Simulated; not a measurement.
Two members of one family (Series Cu(amdMe)L), computed with an electronic-structure code in the gas phase. Binding counts from free atoms in the multiplicity of their measured ground term, without zero-point energy. Names give formal oxidation states. A dash marks a value that wasn't run or was left out as unsound. The structures are stationary points that may keep the symmetry of their start. Remarks come from the PBE and PBE0 runs and from stability tests at other levels; not every state was tested. HOMO above LUMO (over both spins in singlets and doublets, within one spin in higher multiplets; at PBE or PBE0), or a gap under 0.15 eV within one spin, warns that the state may not be the lowest or that an electron is smeared out.

First: Cu(amdMe)(C3H6) (singlet, charge 0, PBE-D4/def2-SVP geometry).

Cartesian coordinates in Å:
```
Cu 0.150 -0.924 0.272
N 1.364 0.672 0.363
C 2.544 1.242 0.947
C 0.582 1.322 -0.509
C 0.873 2.725 -0.979
N -0.457 0.580 -0.909
C -1.457 1.019 -1.843
H 3.298 1.584 0.195
H 3.047 0.483 1.580
H 2.337 2.122 1.608
H 1.813 2.747 -1.570
H 1.028 3.401 -0.112
H 0.061 3.137 -1.605
H -2.172 0.193 -2.031
H -1.046 1.315 -2.840
H -2.065 1.884 -1.478
C 0.315 -2.635 1.276
C -0.840 -2.646 0.468
C -2.235 -2.414 0.990
H 0.241 -2.437 2.360
H 1.240 -3.138 0.947
H -0.778 -3.149 -0.517
H -2.854 -1.842 0.268
H -2.757 -3.382 1.167
H -2.231 -1.858 1.950
```

```csv
level,HOMO (eV),LUMO (eV),gap (eV),vertical IE (eV),vertical triplet (eV),binding per atom (eV)
PBE-D4/def2-SVP,-3.83,-1.11,2.72,–,–,4.27
PBE-D4/def2-TZVP,-4.02,-1.27,2.75,6.68,3.27,4.20
r2SCAN-D4/def2-TZVP,-4.18,-1.13,3.04,–,3.29,4.10
PBE0-D4/def2-SVP,-4.95,-0.21,4.74,–,–,4.18
PBE0-D4/def2-TZVP,-5.10,-0.36,4.74,6.67,3.48,4.11
```

Metal–donor distances: 2 × N 2.01 Å, 2 × C 1.99 to 2.00 Å. Remarks: restricted SCF unstable in HF, gap within one spin near zero at PBE or PBE0 (triplet).

Second: Cu(amdMe)(CNtBu) (singlet, charge 0, PBE-D4/def2-SVP geometry).

```xyz
31

Cu    0.095    0.675   -0.539
N     0.885    2.541   -0.823
C     1.687    3.596   -0.274
C     0.317    2.607   -2.032
C     0.460    3.793   -2.960
N    -0.372    1.504   -2.349
C    -1.048    1.336   -3.604
H     2.579    3.860   -0.897
H     2.076    3.289    0.718
H     1.127    4.553   -0.107
H     1.333    3.652   -3.633
H     0.623    4.733   -2.400
H    -0.433    3.914   -3.603
H    -1.514    0.331   -3.643
H    -0.374    1.409   -4.496
H    -1.874    2.073   -3.776
C    -0.080   -0.728    0.559
N    -0.200   -1.657    1.291
C    -0.352   -2.775    2.176
C    -1.737   -3.406    1.930
C     0.770   -3.787    1.867
C    -0.238   -2.264    3.627
H    -1.828   -3.754    0.883
H    -1.880   -4.273    2.604
H    -2.542   -2.672    2.126
H     0.678   -4.663    2.538
H     1.766   -3.328    2.021
H     0.703   -4.137    0.818
H    -1.026   -1.517    3.843
H     0.750   -1.792    3.800
H    -0.352   -3.110    4.334
```

Estimate the same table for the second.


| level | HOMO (eV) | LUMO (eV) | gap (eV) | vertical IE (eV) | vertical triplet (eV) | binding per atom (eV) |
| --- | --- | --- | --- | --- | --- | --- |
| PBE-D4/def2-SVP | -3.42 | -1.07 | 2.35 | – | – | 4.36 |
| PBE-D4/def2-TZVP | -3.64 | -1.29 | 2.36 | 6.27 | 2.97 | 4.30 |
| r2SCAN-D4/def2-TZVP | -3.80 | -1.11 | 2.69 | – | 2.99 | 4.18 |
| PBE0-D4/def2-SVP | -4.48 | -0.14 | 4.34 | – | – | 4.26 |
| PBE0-D4/def2-TZVP | -4.66 | -0.34 | 4.32 | 6.23 | 3.23 | 4.20 |

Metal–donor distances: 2 × N 2.05 Å, 1 × C 1.79 Å.

Wall times with 25 to 31 atoms in the input: PBE-D4/def2-SVP single point (2 runs), 2 to 4 s each; PBE0-D4/def2-SVP single point (2 runs), 1.8 to 5.5 s each; PBE-D4/def2-TZVP single point (7 runs), 3.4 to 11 s each; r2SCAN-D4/def2-TZVP single point (4 runs), 3.4 to 10 s each; PBE0-D4/def2-TZVP single point (7 runs), 2.1 to 11 s each; PBE-D4/def2-SVP relaxation (2 runs), 8.5 to 31 s each. They ran on one NVIDIA H100 GPU, with 2 threads of AMD EPYC 7R13. Launch command of the longest: `dft run in.yaml --threads 2 --pin off --events-out ev --progress --plain --max-ram 32768MiB --backend cuda --devices 0, --max-vram 18GiB`. This isn't a like-for-like benchmark. The hosts and some GPUs were shared, so the times are rough. The program was a development build.
